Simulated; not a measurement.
**Molecular dynamics of BClF2H2O**

input.yaml

```yaml
crystal:
  periodic: [false, false, false]
  atoms:
    - { symbol: B, position_ang: [0.128987, -0.313707, -0.051523] }
    - { symbol: F, position_ang: [0.094851, 0.136374, 1.500571] }
    - { symbol: Cl, position_ang: [1.546033, 0.401463, -0.861414] }
    - { symbol: F, position_ang: [-1.070076, -0.092925, -0.568467] }
    - { symbol: O, position_ang: [0.296692, -1.686257, 0.479098] }
    - { symbol: H, position_ang: [-0.39729, -2.289973, 0.246684] }
    - { symbol: H, position_ang: [0.182704, -0.978076, 1.481253] }
basis:
  gaussian: { orbitals: def2-SVP }
hamiltonian:
  xc: hf
md:
  timestep: 0.5
  n_steps: 200
  ensemble: nve
  temperature: 100.0
  initial_velocities: maxwell_boltzmann
  seed: 7812
```

Command:

```bash
$ dft run input.yaml --threads 1 --pin off --max-ram 2048MiB --backend cpu --events-out ev --progress --plain --runs-dir out
```

It starts at the highest image of a converged band. Of that band: Neighbouring images differ by up to 1.3 eV, so the band resolves the path poorly. A vibrational analysis at the climbing image gives one clearly imaginary mode, 1606i cm⁻¹: a first-order saddle point.

Output, in part (one step line in 7, the closing report, with atoms numbered from 0):

```
md step     0: t =     0.00 fs  T =   100.0 K  F+E_penalty+E_count = -20648.74174764 eV  E_kin = 0.064630 eV  conserved = -20648.67711764 eV  (36 SCF iters)
md step     7: t =     3.50 fs  T =    80.8 K  F+E_penalty+E_count = -20648.72929654 eV  E_kin = 0.052227 eV  conserved = -20648.67706969 eV  (36 SCF iters)
md step    14: t =     7.00 fs  T =    72.1 K  F+E_penalty+E_count = -20648.72359504 eV  E_kin = 0.046622 eV  conserved = -20648.67697340 eV  (36 SCF iters)
md step    21: t =    10.50 fs  T =   162.4 K  F+E_penalty+E_count = -20648.78186205 eV  E_kin = 0.104935 eV  conserved = -20648.67692751 eV  (37 SCF iters)
md step    28: t =    14.00 fs  T =   380.6 K  F+E_penalty+E_count = -20648.92300881 eV  E_kin = 0.246003 eV  conserved = -20648.67700618 eV  (37 SCF iters)
md step    35: t =    17.50 fs  T =   654.7 K  F+E_penalty+E_count = -20649.10033826 eV  E_kin = 0.423160 eV  conserved = -20648.67717795 eV  (37 SCF iters)
md step    42: t =    21.00 fs  T =   861.4 K  F+E_penalty+E_count = -20649.23390815 eV  E_kin = 0.556731 eV  conserved = -20648.67717671 eV  (35 SCF iters)
md step    49: t =    24.50 fs  T =  1030.7 K  F+E_penalty+E_count = -20649.34324178 eV  E_kin = 0.666128 eV  conserved = -20648.67711372 eV  (36 SCF iters)
md step    56: t =    28.00 fs  T =  1221.5 K  F+E_penalty+E_count = -20649.46669158 eV  E_kin = 0.789470 eV  conserved = -20648.67722187 eV  (36 SCF iters)
md step    63: t =    31.50 fs  T =  1344.2 K  F+E_penalty+E_count = -20649.54595168 eV  E_kin = 0.868766 eV  conserved = -20648.67718537 eV  (36 SCF iters)
md step    70: t =    35.00 fs  T =  1399.0 K  F+E_penalty+E_count = -20649.58127938 eV  E_kin = 0.904202 eV  conserved = -20648.67707715 eV  (36 SCF iters)
md step    77: t =    38.50 fs  T =  1468.3 K  F+E_penalty+E_count = -20649.62599140 eV  E_kin = 0.948941 eV  conserved = -20648.67705077 eV  (36 SCF iters)
md step    84: t =    42.00 fs  T =  1553.1 K  F+E_penalty+E_count = -20649.68080609 eV  E_kin = 1.003786 eV  conserved = -20648.67702036 eV  (36 SCF iters)
md step    91: t =    45.50 fs  T =  1663.3 K  F+E_penalty+E_count = -20649.75192477 eV  E_kin = 1.074971 eV  conserved = -20648.67695369 eV  (38 SCF iters)
md step    98: t =    49.00 fs  T =  1839.4 K  F+E_penalty+E_count = -20649.86600891 eV  E_kin = 1.188796 eV  conserved = -20648.67721328 eV  (37 SCF iters)
md step   105: t =    52.50 fs  T =  1853.7 K  F+E_penalty+E_count = -20649.87529140 eV  E_kin = 1.198016 eV  conserved = -20648.67727505 eV  (38 SCF iters)
md step   112: t =    56.00 fs  T =  1734.2 K  F+E_penalty+E_count = -20649.79792426 eV  E_kin = 1.120840 eV  conserved = -20648.67708396 eV  (38 SCF iters)
md step   119: t =    59.50 fs  T =  1691.9 K  F+E_penalty+E_count = -20649.77065656 eV  E_kin = 1.093454 eV  conserved = -20648.67720236 eV  (37 SCF iters)
md step   126: t =    63.00 fs  T =  1655.9 K  F+E_penalty+E_count = -20649.74745034 eV  E_kin = 1.070237 eV  conserved = -20648.67721370 eV  (38 SCF iters)
md step   133: t =    66.50 fs  T =  1586.4 K  F+E_penalty+E_count = -20649.70235653 eV  E_kin = 1.025297 eV  conserved = -20648.67705988 eV  (37 SCF iters)
md step   140: t =    70.00 fs  T =  1577.0 K  F+E_penalty+E_count = -20649.69631577 eV  E_kin = 1.019197 eV  conserved = -20648.67711918 eV  (38 SCF iters)
md step   147: t =    73.50 fs  T =  1571.0 K  F+E_penalty+E_count = -20649.69252951 eV  E_kin = 1.015360 eV  conserved = -20648.67716995 eV  (38 SCF iters)
md step   154: t =    77.00 fs  T =  1546.1 K  F+E_penalty+E_count = -20649.67614859 eV  E_kin = 0.999223 eV  conserved = -20648.67692576 eV  (38 SCF iters)
md step   161: t =    80.50 fs  T =  1704.0 K  F+E_penalty+E_count = -20649.77851878 eV  E_kin = 1.101268 eV  conserved = -20648.67725119 eV  (38 SCF iters)
md step   168: t =    84.00 fs  T =  1767.4 K  F+E_penalty+E_count = -20649.81964598 eV  E_kin = 1.142263 eV  conserved = -20648.67738304 eV  (37 SCF iters)
md step   175: t =    87.50 fs  T =  1622.2 K  F+E_penalty+E_count = -20649.72558879 eV  E_kin = 1.048450 eV  conserved = -20648.67713890 eV  (38 SCF iters)
md step   182: t =    91.00 fs  T =  1519.6 K  F+E_penalty+E_count = -20649.65909417 eV  E_kin = 0.982128 eV  conserved = -20648.67696620 eV  (37 SCF iters)
md step   189: t =    94.50 fs  T =  1604.1 K  F+E_penalty+E_count = -20649.71379976 eV  E_kin = 1.036714 eV  conserved = -20648.67708594 eV  (38 SCF iters)
md step   196: t =    98.00 fs  T =  1721.3 K  F+E_penalty+E_count = -20649.78980598 eV  E_kin = 1.112501 eV  conserved = -20648.67730472 eV  (36 SCF iters)
md step   200: t =   100.00 fs  T =  1694.0 K  F+E_penalty+E_count = -20649.77215801 eV  E_kin = 1.094814 eV  conserved = -20648.67734362 eV  (37 SCF iters)
Total energy: -20649.77215801 eV, -758.8651298886 hartree
Atom 0 at     0.150745    -0.825243    -0.708532 Å, force     0.934973    -1.697747     0.115954 eV/Å
Atom 1 at    -0.039738     1.297906     2.908538 Å, force     0.309308     0.159668     0.119654 eV/Å
Atom 2 at     1.537089     0.225370    -0.874798 Å, force     0.160274     0.526901     0.065708 eV/Å
Atom 3 at    -1.051219    -0.362646    -0.645954 Å, force    -0.854203     0.507896    -0.088618 eV/Å
Atom 4 at     0.401178    -2.152001    -0.663464 Å, force    -0.320205     0.343804    -0.448478 eV/Å
Atom 5 at    -0.304201    -2.741887    -0.908029 Å, force     0.078460     0.349138     0.392317 eV/Å
Atom 6 at     0.693727     1.736395     3.210968 Å, force    -0.308606    -0.189660    -0.156539 eV/Å
Dipole moment:     0.023736    -0.116594     0.060433 e Å
```

The run went to its last step. The conserved energy stayed within 0.047 meV per atom of its start (net change -0.032 meV per atom), so the integration is sound. The kinetic energy rose, since the run started high on the potential surface and went downhill. It ends in pieces (BClFHO + FH), so much of that is their flight and rotation, not heat. A run of 0.1 ps of so small a system gives no equilibrium averages. The orbitals stay closed-shell, which can raise the energy where a bond breaks towards radicals; this wasn't checked here.

Between its relaxed ends the band would form F2–H7 and break B1–F2, O5–H7. These pairs go: F2–H7 1.12 → 0.91 Å, B1–F2 1.62 → 4.20 Å, O5–H7 1.23 → 5.50 Å. In the last frame they stand as after the step (other bonds may differ from the relaxed reactants and products). It ends as BClFHO + FH. Pairs count as bonded within 1.25 times the sum of covalent radii (0.12 Å more for H–H).

Last frame:

```xyz
7
Properties=species:S:1:pos:R:3
B 0.151 -0.825 -0.709
F -0.040 1.298 2.909
Cl 1.537 0.225 -0.875
F -1.051 -0.363 -0.646
O 0.401 -2.152 -0.663
H -0.304 -2.742 -0.908
H 0.694 1.736 3.211
```

Time of the run: 3.4 min on 1 thread of Arm Neoverse V2, on a shared host, peak memory 0.15 GiB.
